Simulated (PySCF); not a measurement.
The multiplicity was assumed; other spin states weren't computed. The geometry has D4d symmetry (within 0.05 Å) and had no frequency check at the DFT level, so a distortion to lower symmetry isn't ruled out.

Excitations are Tamm–Dancoff values on a coarser integration grid. The basis has no diffuse functions, so Rydberg states are missing or too high.

C8H8Ni with the pieces (SMILES) C1=CC=C1 (charge 0, multiplicity 1)

The numbers are results of PySCF 2.14.0 with TPSSh-D3(BJ)/def2-TZVP // PBE-D3(BJ)/def2-SVP, not measurements.

```
Quantity                                                         Value
----------------------------------------  ----------------------------
HOMO                                                          -5.12 eV
dipole moment                                                   0.00 D
LUMO                                                          -1.36 eV
HOMO–LUMO gap                                                  3.76 eV
S1 excitation (TDA)                                            3.13 eV
S1 oscillator strength                                           0.000
vertical ionisation energy (Delta-SCF)                         7.23 eV
charge on the central atom (Mulliken)                           0.34 e
charge on the central atom (meta-Löwdin)                        0.89 e
total energy                                             -1818.0663 Ha
cost                                      very roughly 60 core-minutes
```

Bonds (Å): Ni1–C2 1.992, Ni1–C3 1.992, Ni1–C4 1.992, Ni1–C5 1.992, Ni1–C10 1.992, Ni1–C11 1.992, Ni1–C12 1.992, Ni1–C13 1.992, C2–C3 1.466, C2–C5 1.466, C2–H6 1.096, C3–C4 1.466, C3–H7 1.096, C4–C5 1.466, C4–H8 1.096, C5–H9 1.096, C10–C11 1.466, C10–C13 1.466, C10–H14 1.096, C11–C12 1.466, C11–H15 1.096, C12–C13 1.466, C12–H16 1.096, C13–H17 1.096. Angles (°): C2–Ni1–C3 43.2, C2–Ni1–C4 62.7, C2–Ni1–C5 43.2, C2–Ni1–C10 122.5, C2–Ni1–C11 157.0, C2–Ni1–C12 157.0, C2–Ni1–C13 122.5, C3–Ni1–C4 43.2, C3–Ni1–C5 62.7, C3–Ni1–C10 122.5, C3–Ni1–C11 122.5, C3–Ni1–C12 157.0, C3–Ni1–C13 157.0, C4–Ni1–C5 43.2, C4–Ni1–C10 157.0, C4–Ni1–C11 122.5, C4–Ni1–C12 122.5, C4–Ni1–C13 157.0, C5–Ni1–C10 157.0, C5–Ni1–C11 157.0, C5–Ni1–C12 122.5, C5–Ni1–C13 122.5, C10–Ni1–C11 43.2, C10–Ni1–C12 62.7, C10–Ni1–C13 43.2, C11–Ni1–C12 43.2, C11–Ni1–C13 62.7, C12–Ni1–C13 43.2, Ni1–C2–C3 68.4, Ni1–C2–C5 68.4, Ni1–C2–H6 125.2, C3–C2–C5 90.0, C3–C2–H6 134.9, C5–C2–H6 134.9, Ni1–C3–C2 68.4, Ni1–C3–C4 68.4, Ni1–C3–H7 125.2, C2–C3–C4 90.0, C2–C3–H7 134.9, C4–C3–H7 134.9, Ni1–C4–C3 68.4, Ni1–C4–C5 68.4, Ni1–C4–H8 125.2, C3–C4–C5 90.0, C3–C4–H8 134.9, C5–C4–H8 134.9, Ni1–C5–C2 68.4, Ni1–C5–C4 68.4, Ni1–C5–H9 125.2, C2–C5–C4 90.0, C2–C5–H9 134.9, C4–C5–H9 134.9, Ni1–C10–C11 68.4, Ni1–C10–C13 68.4, Ni1–C10–H14 125.2, C11–C10–C13 90.0, C11–C10–H14 134.9, C13–C10–H14 134.9, Ni1–C11–C10 68.4, Ni1–C11–C12 68.4, Ni1–C11–H15 125.2, C10–C11–C12 90.0, C10–C11–H15 134.9, C12–C11–H15 134.9, Ni1–C12–C11 68.4, Ni1–C12–C13 68.4, Ni1–C12–H16 125.2, C11–C12–C13 90.0, C11–C12–H16 134.9, C13–C12–H16 134.9, Ni1–C13–C10 68.4, Ni1–C13–C12 68.4, Ni1–C13–H17 125.2, C10–C13–C12 90.0, C10–C13–H17 134.9, C12–C13–H17 134.9.
Charge 0, spin multiplicity 1.
